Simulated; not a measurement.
Vertical singlet–triplet gap (eV) of eight compounds of closed-shell metals: PBE beside PBE0, computed with an electronic-structure code for isolated molecules in the bases named; differences from unrounded values. The eight are the first of their class met in an unordered collection, after screening for sound electronic states; none was chosen by its value. Functionals give these values as differences of separate SCF runs (ΔSCF), EOM-CCSD as a root; each molecule has one DFT geometry for both levels.

| molecule | basis | PBE0 |
|---|---|---|
| Al(H)(F)2(AsH3) (AlAsF2H4), SMILES [AsH3].[F][AlH][F] (of its parts, which are bonded in the computed structure), neutral, multiplicity 1 | def2-SVPD | 6.20 |
| Al(F)(NCO)(OH) (CHAlFNO2), SMILES C(=[N][Al]([F])[OH])=O | def2-SVPD | 6.33 |
| CH4MgOSe, SMILES [Mg]([SeH])[O]C | def2-SVPD | 4.06 |
| GeH4SeZn, SMILES [Zn]([GeH3])[SeH] | def2-SVPD | 4.56 |
| Zn(NH2)(SMe) (CH5NSZn), SMILES [NH2][Zn][S]C | def2-SVPD | 4.49 |
| Ga(H)2(Et) (C2H7Ga), SMILES [CH2](C)[GaH2] | def2-SVPD | 4.40 |
| H4O2SiZn, SMILES [OH][Zn][O][SiH3] | def2-SVPD | 5.26 |
| C2H7NZn, SMILES C[CH2][Zn][NH2] | def2-SVPD | 4.75 |

Problem. Estimate the PBE values and say how PBE differs from PBE0 over the set. (Estimate from the structure and the level; the computed values follow.)

Solution. 
```json
[
 {"molecule": "Al(H)(F)2(AsH3) (AlAsF2H4), SMILES [AsH3].[F][AlH][F] (of its parts, which are bonded in the computed structure), neutral, multiplicity 1", "PBE": "5.85", "difference": "-0.36"},
 {"molecule": "Al(F)(NCO)(OH) (CHAlFNO2), SMILES C(=[N][Al]([F])[OH])=O", "PBE": "6.04", "difference": "-0.29"},
 {"molecule": "CH4MgOSe, SMILES [Mg]([SeH])[O]C", "PBE": "3.58", "difference": "-0.48"},
 {"molecule": "GeH4SeZn, SMILES [Zn]([GeH3])[SeH]", "PBE": "4.31", "difference": "-0.25"},
 {"molecule": "Zn(NH2)(SMe) (CH5NSZn), SMILES [NH2][Zn][S]C", "PBE": "4.03", "difference": "-0.46"},
 {"molecule": "Ga(H)2(Et) (C2H7Ga), SMILES [CH2](C)[GaH2]", "PBE": "4.18", "difference": "-0.22"},
 {"molecule": "H4O2SiZn, SMILES [OH][Zn][O][SiH3]", "PBE": "4.61", "difference": "-0.66"},
 {"molecule": "C2H7NZn, SMILES C[CH2][Zn][NH2]", "PBE": "4.57", "difference": "-0.18"}
]
```
PBE lies below PBE0 in 8 and above it in 0 of the eight; the mean signed difference is -0.36 and the largest -0.66 eV.
